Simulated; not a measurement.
Isolated molecules relaxed with PBE0-D4/def2-TZVP; ΔE leaves out vibrations. CCSD(T)/CBS adds triple-zeta CCSD(T) − MP2 to the extrapolated MP2 energy (def2 sets, frozen cores). This one scheme is used for every species. DFT in def2-TZVPP. def2 core potentials past Kr. For Hf outer-core shells are correlated without core-valence functions, which leaves a few kJ/mol of doubt a bond. Each species was taken in one conformer, which may not be the lowest.

Consider the ligand exchange at the Si–C bond: `COC#C[SiH3]` + `[OH][Hf]([Cl])([Cl])[Cl]` → `[SiH3][O][Hf]([Cl])([Cl])[Cl]` + `C#COC`.

`COC#C[SiH3]`:

```xyz
11

C    -0.137    1.809   -1.742
O    -1.128    1.024   -1.062
C    -0.663    0.175   -0.217
C    -0.254   -0.633    0.586
Si    0.344   -1.842    1.788
H     0.438    2.389   -1.018
H    -0.686    2.470   -2.409
H     0.526    1.157   -2.313
H     1.827   -1.781    1.856
H    -0.208   -1.553    3.137
H    -0.061   -3.215    1.394
```

`[OH][Hf]([Cl])([Cl])[Cl]`:

Cartesian coordinates in Å:
```
O -0.125 -0.651 -1.323
Hf 0.033 0.177 0.359
Cl -0.320 -1.412 2.035
Cl 2.177 1.083 0.571
Cl -1.562 1.875 0.533
H -0.203 -1.072 -2.174
```

`[SiH3][O][Hf]([Cl])([Cl])[Cl]`:

Cartesian coordinates in Å:
```
Si -0.538 1.151 -1.341
O -0.059 0.123 -0.142
Hf 0.495 -1.061 1.236
Cl 2.703 -1.695 0.819
Cl 0.338 0.059 3.279
Cl -0.909 -2.926 1.215
H -1.499 0.444 -2.222
H 0.655 1.568 -2.118
H -1.185 2.335 -0.726
```

`C#COC`:

Cartesian coordinates in Å:
```
C 0.996 -1.777 0.444
C 0.111 -1.041 0.107
O -0.860 -0.273 -0.261
C -0.552 1.125 -0.255
H 1.771 -2.441 0.740
H -0.280 1.445 0.753
H -1.456 1.634 -0.582
H 0.269 1.330 -0.945
```

```json
{"level": "B97M-V", "ΔE (kcal/mol)": "-14.1"}
{"level": "ωB97M-V", "ΔE (kcal/mol)": "-15.1"}
{"level": "PBE", "ΔE (kcal/mol)": "-11.9"}
{"level": "BLYP", "ΔE (kcal/mol)": "-14.3"}
{"level": "CCSD(T)/def2-SVP", "ΔE (kcal/mol)": "-14.9"}
{"level": "CCSD/def2-TZVPP", "ΔE (kcal/mol)": "-16.8"}
{"level": "CCSD(T)/def2-TZVPP", "ΔE (kcal/mol)": "-16.2"}
{"level": "CCSD/CBS(def2)", "ΔE (kcal/mol)": "-16.2"}
```

(1) What does CCSD(T)/CBS give? (An estimate is asked.)

Largest T1 diagnostic among the species: 0.014.

## Answers

(1) The calculation gave: -15.6 kcal/mol. The listed levels differ from it by 1.5, 0.5, 3.7, 1.3, 0.7, -1.2, -0.6, -0.6 kcal/mol.

Leaving LDA and LC-ωPBE aside and taking each functional with its dispersion term where it has one, the values, not all of them listed here, spread over 5.2 kcal/mol, from BHLYP-D4 to revPBE-D4. In def2-TZVPP, CCSD(T) changes the Hartree–Fock value by +2.2 kcal/mol (the triples alone add +0.6 kcal/mol) and MP2 changes it by +2.5 kcal/mol. From BLYP to BHLYP (50 % exact exchange), in def2-TZVPP and without D4, ΔE moves by −2.2 kcal/mol.

CCSD(T)/CBS has its own doubt, a few kJ/mol and more with outer-core shells, so smaller differences from it don't rank the levels.

Wall-clock times of runs on species here (6 to 11 atoms): revPBE-D4/def2-TZVPP single point (4 runs), 2.2 to 5.5 s each on 2 to 4 threads, plus one NVIDIA H100 GPU for one of the runs; BHLYP-D4/def2-TZVPP single point (4 runs), 3 to 5.5 s each on 2 to 4 threads, plus one NVIDIA H100 GPU for one of the runs; wB97M-V/def2-TZVPP single point (4 runs), 6.5 to 15 s each on 2 to 4 threads, plus one NVIDIA H100 GPU for one of the runs; CCSD(T)/def2-TZVPP single point (4 runs), 6.5 s to 3.1 min each on 2 to 4 threads, plus one NVIDIA H100 GPU for one of the runs. They ran on various AMD EPYC and Arm Neoverse processors (where recorded). Some hosts and some GPUs were shared, so the times are rough. The program was a development build.
